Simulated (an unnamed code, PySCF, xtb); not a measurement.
Reaction R1 + R2 → P1, each structure at its B3LYP-D3(BJ)/def2-SVP stationary point, reached from a drawn start (curvature not checked).
R1, HF (SMILES F) (charge 0, multiplicity 1, Z-matrix in Å and degrees):
```
F
H 1 0.9247
```
R2, FH7O7Si2 (SMILES F.O[Si](O)(O)O[Si](O)(O)O) (charge 0, multiplicity 1):
```json
[
 {"atom": "O", "x (Å)": "2.4814", "y (Å)": "-0.0101", "z (Å)": "1.0693"},
 {"atom": "Si", "x (Å)": "0.9969", "y (Å)": "-0.6201", "z (Å)": "0.7612"},
 {"atom": "O", "x (Å)": "1.0348", "y (Å)": "-1.1791", "z (Å)": "-0.8281"},
 {"atom": "O", "x (Å)": "0.6111", "y (Å)": "-1.7781", "z (Å)": "1.8578"},
 {"atom": "O", "x (Å)": "-0.2219", "y (Å)": "0.4984", "z (Å)": "0.8170"},
 {"atom": "Si", "x (Å)": "-1.6277", "y (Å)": "0.7406", "z (Å)": "0.0050"},
 {"atom": "O", "x (Å)": "-1.7792", "y (Å)": "2.3402", "z (Å)": "-0.3506"},
 {"atom": "O", "x (Å)": "-1.4886", "y (Å)": "-0.2546", "z (Å)": "-1.3309"},
 {"atom": "O", "x (Å)": "-2.9971", "y (Å)": "0.2636", "z (Å)": "0.7733"},
 {"atom": "H", "x (Å)": "2.9461", "y (Å)": "0.2872", "z (Å)": "0.2634"},
 {"atom": "H", "x (Å)": "0.1598", "y (Å)": "-1.1037", "z (Å)": "-1.2645"},
 {"atom": "H", "x (Å)": "1.3418", "y (Å)": "-2.3285", "z (Å)": "2.1628"},
 {"atom": "H", "x (Å)": "-0.9585", "y (Å)": "2.8353", "z (Å)": "-0.4605"},
 {"atom": "H", "x (Å)": "-2.3079", "y (Å)": "-0.4945", "z (Å)": "-1.7812"},
 {"atom": "H", "x (Å)": "-3.3862", "y (Å)": "0.8831", "z (Å)": "1.4015"},
 {"atom": "F", "x (Å)": "2.9543", "y (Å)": "0.2801", "z (Å)": "-1.5849"},
 {"atom": "H", "x (Å)": "2.2411", "y (Å)": "-0.3594", "z (Å)": "-1.5107"}
]
```
P1, F2H8O7Si2 (SMILES F.F.O[Si](O)(O)O[Si](O)(O)O) (charge 0, multiplicity 1):
```xyz
19

O      1.8250     2.5028     0.3292
Si     1.1166     1.0938     0.8015
O      1.7392    -0.2378    -0.0114
O      1.3760     0.7288     2.3813
O     -0.4700     1.2351     0.3962
Si    -1.4380     0.3628    -0.6372
O     -2.4452     1.4152    -1.3999
O     -0.3808    -0.4371    -1.6342
O     -2.3438    -0.7653     0.1341
H      2.7718     2.5844     0.4954
H      1.2391    -0.3342    -0.8603
H      1.0142     1.3262     3.0455
H     -2.1003     2.2989    -1.5728
H     -0.5168    -1.4127    -1.6969
H     -3.2387    -0.5164     0.3905
F      0.8604    -2.3969     0.8397
H      1.3267    -1.5715     0.5946
F     -0.3842    -3.0047    -1.2211
H      0.0487    -2.8713    -0.3740
```

```json
[
 {"level": "GFN1-xTB", "reaction energy (kcal/mol)": "-8.71"},
 {"level": "GFN2-xTB", "reaction energy (kcal/mol)": "-10.38"},
 {"level": "HF/cc-pV(D+d)Z", "reaction energy (kcal/mol)": "-5.91"},
 {"level": "HF/cc-pV(T+d)Z", "reaction energy (kcal/mol)": "-3.09"},
 {"level": "HF/cc-pV(Q+d)Z", "reaction energy (kcal/mol)": "-1.89"},
 {"level": "SVWN5/def2-TZVPP", "reaction energy (kcal/mol)": "-18.35"},
 {"level": "PBE/def2-TZVPP", "reaction energy (kcal/mol)": "-10.44"},
 {"level": "PBE-D3(BJ)/def2-TZVPP", "reaction energy (kcal/mol)": "-11.89"},
 {"level": "PBE-D4/def2-TZVPP", "reaction energy (kcal/mol)": "-11.76"},
 {"level": "BLYP/def2-TZVPP", "reaction energy (kcal/mol)": "-8.24"},
 {"level": "BLYP-D3(BJ)/def2-TZVPP", "reaction energy (kcal/mol)": "-10.99"},
 {"level": "BLYP-D4/def2-TZVPP", "reaction energy (kcal/mol)": "-10.73"},
 {"level": "r2SCAN/def2-TZVPP", "reaction energy (kcal/mol)": "-10.68"},
 {"level": "r2SCAN-D3(BJ)/def2-TZVPP", "reaction energy (kcal/mol)": "-11.21"},
 {"level": "r2SCAN-D4/def2-TZVPP", "reaction energy (kcal/mol)": "-11.14"},
 {"level": "B3LYP/def2-TZVPP", "reaction energy (kcal/mol)": "-8.14"},
 {"level": "B3LYP-D3(BJ)/def2-TZVPP", "reaction energy (kcal/mol)": "-10.40"},
 {"level": "B3LYP-D4/def2-TZVPP", "reaction energy (kcal/mol)": "-10.10"},
 {"level": "PBE0/def2-TZVPP", "reaction energy (kcal/mol)": "-9.01"},
 {"level": "PBE0-D3(BJ)/def2-TZVPP", "reaction energy (kcal/mol)": "-10.34"},
 {"level": "PBE0-D4/def2-TZVPP", "reaction energy (kcal/mol)": "-10.22"},
 {"level": "M06-2X/def2-TZVPP", "reaction energy (kcal/mol)": "-9.20"},
 {"level": "wB97X-V/def2-TZVPP", "reaction energy (kcal/mol)": "-9.58"},
 {"level": "wB97M-V/def2-TZVPP", "reaction energy (kcal/mol)": "-9.66"},
 {"level": "MP2/cc-pV(D+d)Z", "reaction energy (kcal/mol)": "-12.97"},
 {"level": "MP2/cc-pV(T+d)Z", "reaction energy (kcal/mol)": "-10.21"},
 {"level": "MP2/cc-pV(Q+d)Z", "reaction energy (kcal/mol)": "-8.59"},
 {"level": "SCS-MP2/cc-pV(D+d)Z", "reaction energy (kcal/mol)": "-11.66"},
 {"level": "SCS-MP2/cc-pV(T+d)Z", "reaction energy (kcal/mol)": "-8.66"},
 {"level": "SCS-MP2/cc-pV(Q+d)Z", "reaction energy (kcal/mol)": "-7.05"},
 {"level": "CCSD/cc-pV(D+d)Z", "reaction energy (kcal/mol)": "-11.34"},
 {"level": "CCSD(T)/cc-pV(D+d)Z", "reaction energy (kcal/mol)": "-12.30"}
]
```

P less R. No zero-point or thermal terms. One arrangement of each flexible species, with no search for the lowest. No counterpoise correction.

Frozen-core correlation throughout.

The values were computed with the unnamed code; PySCF for M06-2X and the D3/D4 terms; xtb for the GFN methods. All values are computed, each at the level named.
